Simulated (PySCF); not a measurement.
# Simulated characterisation data

PySCF 2.14.0 with density-fitted response routines calculation with shieldings: GIAO PBE0/pcSseg-1 and structure optimised with GFN2-xTB; equivalent nuclei averaged, gas phase, non-relativistic, single conformer.

Shifts are taken against calculated references (same method and geometry level): $^{1}$H and $^{13}$C against TMS. Splittings of carbon signals by F and P are missing where no couplings were computed. Where no couplings were computed, multiplicities follow the n + 1 count of equivalent neighbours, and m marks all less simple cases (inequivalent or close neighbours, rings, F or P nearby). Shifts are as computed. Against solution values, carbons near 30 ppm lie about +3 ppm off and those near 130 ppm about +5 ppm. Of 1211 compounds with measured shifts, 218 miss one by over three times the rms of a fit or turn the order of signals round; such compounds aren't used in these exercises. OH and NH positions are gas-phase values without hydrogen bonding to other molecules.

Compound 1 (C$_{5}$H$_{12}$FNSi$_{2}$). $^{1}$H NMR (400 MHz, computed): δ 6.04 (m, 1H), 6.01 (m, 1H), 5.65 (br s, 1H), 5.37 (br s, 1H), 5.05 (m, 2H), 4.73 (s, 3H), 2.02 (s, 3H). $^{13}$C{$^{1}$H} NMR (computed): δ 150.5, 142.6, 129.4, 123.5, 25.3. Structure: `C=C(C)/C=C\N([SiH3])[SiH2]F`.

Compound 2 (C$_{5}$H$_{6}$F$_{2}$O). $^{1}$H NMR (400 MHz, computed): δ 6.70 (m, 1H), 6.54 (m, 1H), 5.81 (m, 1H), 5.60 (m, 1H), 4.63 (m, 1H), 4.55 (m, 1H). $^{13}$C{$^{1}$H} NMR (computed): δ 164.5 (C), 156.9 (CH), 116.2 (CH), 112.4 (CH2), 97.7 (CH2). Structure: `C=COC(=C)C(F)F`.

Compound 3 (C$_{6}$H$_{11}$ClSi). $^{1}$H NMR (400 MHz, computed): δ 6.10 (br s, 1H), 5.81 (br s, 1H), 5.38 (m, 1H), 2.59 (m, 1H), 2.25 (m, 1H), 2.19 (m, 1H), 1.88 (m, 1H), 1.47 (m, 1H), 1.39 (m, 1H), 1.18 (m, 1H), 0.94 (m, 1H). $^{13}$C{$^{1}$H} NMR (computed): δ 156.4 (C), 133.7 (CH2), 44.4 (CH2), 34.4 (CH2), 29.0 (CH2), 22.0 (CH2). Structure: SMILES C=C1CCCC[Si@@H]1Cl.

Compound 4 (C$_{8}$H$_{10}$O$_{2}$). $^{1}$H NMR (400 MHz, computed): δ 7.56 (m, 1H), 7.48 (d, 1H), 7.23 (m, 1H), 6.87 (d, 1H), 4.91 (s, 2H), 4.05 (s, 3H), 2.51 (br s, 1H). $^{13}$C{$^{1}$H} NMR (computed): δ 165.1, 137.8, 134.4, 133.5, 126.2, 112.9, 69.4, 55.7. Structure: SMILES COc1ccccc1CO.

Time and hardware: 4 timed runs behind this (PBE0/pcSseg-1 NMR shielding; inputs of 14 to 21 atoms) took 14 s to 2.5 min of wall time each, on one thread of AMD EPYC or Arm Neoverse N1 (where recorded). Some hosts were shared with other jobs, which can slow a run.
